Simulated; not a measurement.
Reactions of `F[SiH2][CH2][AlH2]`.

Calculated with an electronic-structure code (gas phase, PBE0-D4/def2-TZVP geometries, no zero-point term in ΔE). CBS: MP2 limit from def2 TZ/QZ plus the TZ coupled-cluster correction, frozen cores. This one scheme is used for every species. DFT in def2-TZVPP. B3LYP here is the variant with VWN-RPA as its local correlation; programs differ in this. Elements past krypton have def2 core potentials. For I outer-core shells are correlated without core-valence functions, which leaves a few kJ/mol of doubt a bond. One conformer a species, not always the lowest. Close contacts that the SMILES don't draw, and that count in the energies: Al···I 2.94 Å in `C=C(I)[CH2][AlH2]`.

```json
{"reaction": "`F[SiH2][CH2][AlH2]` + `C=CI` → `C=C(I)[CH2][AlH2]` + `F[SiH3]`", "B3LYP-D4 (kJ/mol)": "34", "PBE-D4 (kJ/mol)": "25", "B2PLYP (kJ/mol)": "39", "CCSD/CBS(def2) (kJ/mol)": "38", "CCSD(T)/CBS(def2) (kJ/mol)": "32"}
{"reaction": "`F[SiH2][CH2][AlH2]` + HI → `F[SiH2]I` + `[CH3][AlH2]`", "B3LYP-D4 (kJ/mol)": "-64", "PBE-D4 (kJ/mol)": "-65", "B2PLYP (kJ/mol)": "-65", "CCSD/CBS(def2) (kJ/mol)": "-65", "CCSD(T)/CBS(def2) (kJ/mol)": "-64"}
{"reaction": "`F[SiH2][CH2][AlH2]` + H–F → `FC[SiH2]F` + `[AlH3]`", "B3LYP-D4 (kJ/mol)": "126", "PBE-D4 (kJ/mol)": "133", "B2PLYP (kJ/mol)": "130", "CCSD/CBS(def2) (kJ/mol)": "142", "CCSD(T)/CBS(def2) (kJ/mol)": "146"}
{"reaction": "`F[SiH2][CH2][AlH2]` + `CCNC` → `CC[N](C)[AlH2]` + `C[SiH2]F`", "B3LYP-D4 (kJ/mol)": "-84", "PBE-D4 (kJ/mol)": "-79", "B2PLYP (kJ/mol)": "-81", "CCSD/CBS(def2) (kJ/mol)": "-78", "CCSD(T)/CBS(def2) (kJ/mol)": "-80"}
{"reaction": "`F[SiH2][CH2][AlH2]` + `N[SiH](O)F` → `O[SiH](F)N[SiH2]F` + `[CH3][AlH2]`", "B3LYP-D4 (kJ/mol)": "-55", "PBE-D4 (kJ/mol)": "-47", "B2PLYP (kJ/mol)": "-55", "CCSD/CBS(def2) (kJ/mol)": "-54", "CCSD(T)/CBS(def2) (kJ/mol)": "-53"}
{"reaction": "`F[SiH2][CH2][AlH2]` + `BO` → `BO[CH2][AlH2]` + `F[SiH3]`", "B3LYP-D4 (kJ/mol)": "126", "PBE-D4 (kJ/mol)": "131", "B2PLYP (kJ/mol)": "130", "CCSD/CBS(def2) (kJ/mol)": "137", "CCSD(T)/CBS(def2) (kJ/mol)": "138"}
{"reaction": "`F[SiH2][CH2][AlH2]` + `BN` → `B[NH][AlH2]` + `C[SiH2]F`", "B3LYP-D4 (kJ/mol)": "-70", "PBE-D4 (kJ/mol)": "-60", "B2PLYP (kJ/mol)": "-72", "CCSD/CBS(def2) (kJ/mol)": "-70", "CCSD(T)/CBS(def2) (kJ/mol)": "-69"}
{"reaction": "`F[SiH2][CH2][AlH2]` + `C=C(N)[SiH3]` → `C=C([SiH3])[NH][AlH2]` + `C[SiH2]F`", "B3LYP-D4 (kJ/mol)": "-92", "PBE-D4 (kJ/mol)": "-84", "B2PLYP (kJ/mol)": "-90", "CCSD/CBS(def2) (kJ/mol)": "-88", "CCSD(T)/CBS(def2) (kJ/mol)": "-89"}
{"reaction": "`F[SiH2][CH2][AlH2]` + `B[SiH2]N` → `B[SiH2]N[SiH2]F` + `[CH3][AlH2]`", "B3LYP-D4 (kJ/mol)": "-56", "PBE-D4 (kJ/mol)": "-53", "B2PLYP (kJ/mol)": "-53", "CCSD/CBS(def2) (kJ/mol)": "-51", "CCSD(T)/CBS(def2) (kJ/mol)": "-54"}
{"reaction": "`F[SiH2][CH2][AlH2]` + H₂O → `[OH][AlH2]` + `C[SiH2]F`", "B3LYP-D4 (kJ/mol)": "-133", "PBE-D4 (kJ/mol)": "-121", "B2PLYP (kJ/mol)": "-137", "CCSD/CBS(def2) (kJ/mol)": "-128", "CCSD(T)/CBS(def2) (kJ/mol)": "-125"}
```

Largest T1 diagnostic: 0.014, for `BO[CH2][AlH2]`.

Wall-clock times of runs on species here (2 to 15 atoms): PBE-D4/def2-TZVPP single point (25 runs), 0.2 to 4.4 s each on 2 to 4 threads, plus one NVIDIA H100 GPU for one of the runs; PBE0-D4/def2-TZVPP single point (25 runs), 0.15 to 4.3 s each on 2 to 4 threads, plus one NVIDIA H100 GPU for one of the runs; B3LYP-D4/def2-TZVPP single point (25 runs), 0.25 to 7 s each on 2 to 4 threads, plus one NVIDIA H100 GPU for one of the runs; CCSD(T)/def2-TZVPP single point (25 runs), 0.25 s to 8.3 min each on 2 to 4 threads, plus one NVIDIA H100 GPU for 3 of the runs; PBE0-D4/def2-TZVP relaxation (25 runs), 0.76 to 66 s each on 2 to 4 threads, plus one NVIDIA H100 GPU for one of the runs; PBE0-D4/def2-TZVP vibrational analysis (23 runs), 0.8 s to 4 min each on 2 to 4 threads. They ran on various AMD EPYC, Arm Neoverse and Intel Xeon processors (where recorded). Some hosts and some GPUs were shared, and the program was a development build.
